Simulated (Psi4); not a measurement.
The Psi4 input:
```
memory 2 GB

molecule {
-1 1
C    -0.08006124   -0.81117984   -0.86736060
S    -0.01910505   -0.02765062    0.83476936
C    -0.01840078    0.66796604   -0.83271756
H     0.96693948   -1.19518896   -1.04221518
H     0.86871850    1.27326695   -1.08423864
H    -0.93920506    1.22361479   -1.02938693
}

set {
  basis def2-svp
  freeze_core true
}

energy('dlpno-mp2')
print_variables()
```

What does this run give for the nuclear repulsion energy, MP2 correlation energy, total energy, number of basis functions?


```
Quantity                           Result
-------------------------  --------------
nuclear repulsion energy       92.0632 Eh
MP2 correlation energy         -0.4067 Eh
total energy               -475.118983 Ha
number of basis functions              61
```

A gas-phase anion may not be bound at this level; its values then depend on the basis.
